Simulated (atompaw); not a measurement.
# Building the PAW (atompaw) potential for Md (Z = 101) (LDA (PW92), scalar-relativistic).

| Property | Result |
| --- | --- |
| Element | Md (Z = 101) |
| Generator | atompaw 4.2.0.5 |
| Type | PAW |
| Functional | LDA (PW92) |
| Relativity | scalar-relativistic |
| Frozen core | [Xe] 4f14 5d10 |
| Valence charge | 23 |
| Reference configuration | 5f13 6s2 6p6 6d0 7s0 7p0 (charge +2) |
| Partial waves | 6s (bound): rc 2.25 bohr; 7s (bound, empty): rc 3.00 bohr; 6p (bound): rc 1.90 bohr; 7p (bound, empty): rc 2.25 bohr; 6d (bound, empty): rc 3.00 bohr; 6d channel at 1.85 Ry: rc 3.00 bohr; 5f (bound): rc 0.80 bohr; 5f channel at 1.2 Ry: rc 0.80 bohr |
| Local potential | vpsmatchnc scheme with l = 4 at 0 Ry, radius 2.75 bohr |
| Core correction | smooth core density matched at 2.55 bohr |
| Augmentation charge | sinc compensation charge, radius 2.35 bohr; PAW radius 3.00 bohr; waves and projectors: custom rrkj gramschmidtortho |

All-electron outer shells of the reference configuration (LDA (PW92), scalar-relativistic, ld1.x):

```
shell  level (eV)  outermost node (bohr)  outermost maximum (bohr)
   5p     -307.13                   0.35                      0.60
   5d     -156.53                   0.37                      0.67
   6s      -77.47                   0.65                      1.12
   6p      -40.56                   0.75                      1.38
   5f      -20.59                   0.36                      0.81
   7s      -16.08                   1.46                      2.78
   6d      -13.20                   0.89                      2.09
   7p       -9.94                   1.89                      3.75
```

Estimate the cutoffs (Ry, on a coarse ladder) from which the occupation-weighted sum of valence levels, in a spherical-Bessel basis at the reference potential, stays within 10 and 1 mRy of its value at 400 Ry.

300 Ry and over 300 Ry.

Does the potential have ghost states?

No extra level below or beside the all-electron valence levels (s, p, d, f tested).

Is the overlap operator S = 1 + Σ q|β⟩⟨β| positive definite (Bessel basis up to 400 Ry)?

Yes: its lowest eigenvalue is 0.16 (p channel).

Which valence shell sets the plane-wave cutoff?

5f: its level needs 300 Ry to come within 1 mRy, against 21 Ry for 6p.

Time and hardware: the atompaw run behind this took 16 s on one thread (processor not recorded).
